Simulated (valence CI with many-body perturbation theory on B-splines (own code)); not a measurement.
**No⁹⁷⁺: electric-dipole lines**

Method: valence CI with perturbative core correlation (CI+MBPT): three valence electrons over a frozen Dirac-Fock core [He], radial functions for each j: 11 s, 11 p, 9 d, 7 f, 5 g, 2 h, 1 i, with the one-electron correlation potential Σ1 (screened to all orders), the two-electron term Σ2, the three-electron term Σ3, Breit, model QED; selected single and double excitations, second order for the rest (own B-spline code, finite nucleus).

The last digits are not significant, and no measured levels were compared; by estimate large intervals hold to a few tenths of a per cent, small ones and those within an open d or f shell to about a per cent.

Lines 51 to 100 of 197 in falling wavelength, among levels below 33047 eV, chosen from the strongest by gf and those to the six lowest levels. Wavelengths and rates use the calculated energies. Electric multipoles are in the length gauge, E1 and E2 with the static RPA response of the core. Weak lines are less certain than strong ones. Lines between different terms over intervals too small for the method are left out, as are lines whose strength nearly cancels. The highest levels of a list are the least certain.

Levels are named by their leading jj configuration (3d3/2^4 stands for four electrons in 3d with j = 3/2), which in mixed levels can hold well under half, so a name can repeat and another be missing. Letters in brackets count levels of one name in rising energy.

```
λ vac (Å)                          Upper                       Lower   A (s⁻¹)  S (a.u.)
    1.833         (2s 2p1/2 4d3/2) J=5/2      (2s 2p1/2 3p3/2) J=5/2  1.00e+14  1.83e-03
    1.830             (2s^2 4d3/2) J=3/2          (2s^2 3p3/2) J=3/2  1.15e+14  1.39e-03
    1.796             (2s^2 4f5/2) J=5/2          (2s^2 3d3/2) J=3/2  1.19e+15  2.04e-02
    1.778             (2s^2 4d5/2) J=5/2          (2s^2 3p3/2) J=3/2  6.31e+14  1.05e-02
    1.711             (2s 2p3/2^2) J=5/2          (2s^2 2p3/2) J=3/2  9.24e+13  1.37e-03
    1.701          (2p1/2 2p3/2^2) J=3/2      (2s 2p1/2 2p3/2) J=1/2  2.37e+14  2.30e-03
    1.700          (2p1/2 2p3/2^2) J=3/2  (2s 2p1/2 2p3/2) J=3/2 [b]  2.87e+13  2.79e-04
    1.697          (2p1/2 2p3/2^2) J=5/2  (2s 2p1/2 2p3/2) J=3/2 [b]  2.93e+14  4.23e-03
    1.690     (2p1/2 2p3/2 3s) J=3/2 [b]     (2s 2p1/2 3s) J=1/2 [b]  2.21e+14  2.10e-03
    1.689                (2p3/2^3) J=3/2          (2s 2p3/2^2) J=3/2  5.84e+14  5.56e-03
    1.689                (2p3/2^3) J=3/2          (2s 2p3/2^2) J=1/2  1.42e+14  1.35e-03
    1.686  (2p1/2 2p3/2 3p1/2) J=3/2 [a]      (2s 2p1/2 3p1/2) J=3/2  1.33e+14  1.26e-03
    1.684      (2p1/2 2p3/2 3p1/2) J=5/2      (2s 2p1/2 3p1/2) J=3/2  2.90e+14  4.10e-03
    1.683  (2p1/2 2p3/2 3p1/2) J=3/2 [b]  (2s 2p1/2 3p1/2) J=1/2 [b]  2.89e+14  2.72e-03
    1.679      (2p1/2 2p3/2 3p1/2) J=1/2  (2s 2p1/2 3p1/2) J=1/2 [a]  2.64e+14  1.23e-03
    1.679         (2p1/2 2p3/2 3s) J=5/2         (2s 2p1/2 3s) J=3/2  2.85e+14  4.00e-03
    1.679         (2s 2p3/2 3p1/2) J=1/2          (2s^2 3p1/2) J=1/2  3.99e+14  1.86e-03
    1.679  (2p1/2 2p3/2 3p1/2) J=3/2 [a]  (2s 2p1/2 3p1/2) J=1/2 [a]  1.65e+14  1.54e-03
    1.678     (2s 2p3/2 3p1/2) J=3/2 [b]          (2s^2 3p1/2) J=1/2  3.88e+14  3.62e-03
    1.678            (2s 2p3/2 3s) J=1/2             (2s^2 3s) J=1/2  4.01e+14  1.87e-03
    1.678     (2s 2p1/2 2p3/2) J=3/2 [b]          (2s^2 2p1/2) J=1/2  3.87e+14  3.61e-03
    1.677         (2s 2p1/2 2p3/2) J=1/2          (2s^2 2p1/2) J=1/2  4.02e+14  1.87e-03
    1.676          (2p1/2^2 2p3/2) J=3/2          (2s 2p1/2^2) J=1/2  2.90e+14  2.70e-03
    1.674     (2p1/2 2p3/2 3s) J=3/2 [a]     (2s 2p1/2 3s) J=1/2 [a]  2.36e+14  2.19e-03
    1.674        (2s 2p3/2 3s) J=3/2 [b]             (2s^2 3s) J=1/2  3.70e+14  3.43e-03
    1.674          (2p1/2 2p3/2^2) J=1/2  (2s 2p1/2 2p3/2) J=3/2 [b]  4.04e+14  1.87e-03
    1.671          (2p1/2 2p3/2^2) J=3/2      (2s 2p1/2 2p3/2) J=5/2  3.10e+13  2.86e-04
    1.671             (2s 2p3/2^2) J=1/2          (2s^2 2p3/2) J=3/2  3.06e+14  1.41e-03
    1.670             (2s 2p3/2^2) J=3/2          (2s^2 2p3/2) J=3/2  5.94e+14  5.46e-03
    1.668          (2p1/2 2p3/2^2) J=5/2      (2s 2p1/2 2p3/2) J=5/2  2.78e+14  3.82e-03
    1.662          (2p1/2 2p3/2^2) J=3/2  (2s 2p1/2 2p3/2) J=3/2 [a]  2.92e+14  2.65e-03
    1.659          (2p1/2 2p3/2^2) J=5/2  (2s 2p1/2 2p3/2) J=3/2 [a]  6.91e+12  9.34e-05
    1.649                (2p3/2^3) J=3/2          (2s 2p3/2^2) J=5/2  1.56e+14  1.39e-03
    1.548         (2s 2p1/2 4p1/2) J=3/2     (2s 2p1/2 3s) J=1/2 [b]  1.57e+14  1.15e-03
    1.542          (2p1/2^2 4p1/2) J=1/2          (2p1/2^2 3s) J=1/2  4.17e+14  1.51e-03
    1.537     (2s 2p1/2 4p1/2) J=1/2 [a]     (2s 2p1/2 3s) J=1/2 [a]  3.61e+14  1.30e-03
    1.536         (2s 2p1/2 4p1/2) J=3/2         (2s 2p1/2 3s) J=3/2  2.31e+14  1.65e-03
    1.534             (2s^2 4p1/2) J=1/2             (2s^2 3s) J=1/2  4.05e+14  1.44e-03
    1.532     (2s 2p1/2 4p1/2) J=1/2 [b]         (2s 2p1/2 3s) J=3/2  3.48e+14  1.23e-03
    1.418     (2s 2p1/2 4d3/2) J=3/2 [b]  (2s 2p1/2 3p1/2) J=1/2 [b]  2.32e+14  1.30e-03
    1.407             (2s^2 4d3/2) J=3/2          (2s^2 3p1/2) J=1/2  4.16e+14  2.29e-03
    1.406     (2s 2p1/2 4d3/2) J=3/2 [a]  (2s 2p1/2 3p1/2) J=1/2 [a]  3.95e+14  2.17e-03
    1.404         (2s 2p1/2 4d3/2) J=5/2      (2s 2p1/2 3p1/2) J=3/2  4.26e+14  3.49e-03
    1.403     (2s 2p1/2 4d3/2) J=3/2 [b]      (2s 2p1/2 3p1/2) J=3/2  1.85e+14  1.01e-03
    1.389         (2s 2p1/2 4p3/2) J=5/2         (2s 2p1/2 3s) J=3/2  1.18e+14  9.36e-04
   0.7459        (2s 2p1/2 3s) J=1/2 [a]  (2s 2p1/2 2p3/2) J=3/2 [b]  9.06e+13  3.71e-05
   0.7444            (2s 2p1/2 3s) J=3/2  (2s 2p1/2 2p3/2) J=3/2 [b]  2.09e+14  1.71e-04
   0.7428             (2p1/2^2 3s) J=1/2       (2p1/2^2 2p3/2) J=3/2  1.33e+15  5.36e-04
   0.7417        (2s 2p1/2 3s) J=1/2 [b]  (2s 2p1/2 2p3/2) J=3/2 [b]  7.77e+14  3.13e-04
   0.7410         (2p1/2 2p3/2 3s) J=5/2       (2p1/2 2p3/2^2) J=5/2  6.28e+14  7.56e-04
```

Timing: the calculation behind this took 99 s of wall time on one thread of Arm Neoverse V2. The host was shared with other jobs.
